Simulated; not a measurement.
Reaction (ligand exchange at the Si–N bond): `CN([SiH2]F)[SiH2]Cl` + `C[SiH2]N` → `C[SiH2]N[SiH2]Cl` + `CN[SiH2]F`

Calculated with an electronic-structure code (gas phase, PBE0-D4/def2-TZVP geometries, no zero-point term in ΔE). CCSD(T)/CBS is the MP2 limit (def2-TZVPP, def2-QZVPP) plus CCSD(T) − MP2 in def2-TZVPP, frozen cores. DFT in def2-TZVPP. Each species was taken in one conformer, which may not be the lowest.

```json
{"level": "PBE-D4", "ΔE (kJ/mol)": "-12.0"}
{"level": "PBE0-D4", "ΔE (kJ/mol)": "-12.4"}
{"level": "r2SCAN", "ΔE (kJ/mol)": "-12.1"}
{"level": "CCSD(T)/def2-TZVPP", "ΔE (kJ/mol)": "-9.8"}
{"level": "HF/def2-QZVPP", "ΔE (kJ/mol)": "-17.4"}
{"level": "SCS-MP2/def2-QZVPP", "ΔE (kJ/mol)": "-10.3"}
{"level": "MP2/CBS(def2)", "ΔE (kJ/mol)": "-8.8"}
{"level": "CCSD/CBS(def2)", "ΔE (kJ/mol)": "-11.3"}
```

Problem. What does CCSD(T)/CBS give? (An estimate is asked.)

Solution. The program gave: -10.0 kJ/mol. The listed levels differ from it by -2.0, -2.4, -2.1, 0.2, -7.4, -0.3, 1.2, -1.3 kJ/mol.

Largest T1 diagnostic among the species: 0.011.

In def2-TZVPP, CCSD(T) changes the Hartree–Fock value by +7.7 kJ/mol (the triples alone add +1.3 kJ/mol) and MP2 changes it by +8.9 kJ/mol. The D4 term adds +3.3 kJ/mol with B3LYP and +1.6 kJ/mol with PBE0; it sums over pairs of atoms, weighted by their polarisabilities, and B3LYP, whose exchange is more repulsive, gets the larger term.

B3LYP here is the variant with VWN-RPA as its local correlation; programs differ in this.

CCSD(T)/CBS has its own doubt, a few kJ/mol and more with outer-core shells, so smaller differences from it don't rank the levels.

Wall times of runs on species here (10 to 13 atoms): PBE-D4/def2-TZVPP single point (4 runs), 2.6 to 6 s each on 2 to 4 threads, plus one NVIDIA H100 GPU for one of the runs; PBE0-D4/def2-TZVP vibrational analysis (3 runs), 96 s to 4.1 min each on 2 to 4 threads. They ran on AMD EPYC 7R13 or Arm Neoverse V1 (where recorded). Some hosts and some GPUs were shared, and the program was a development build.
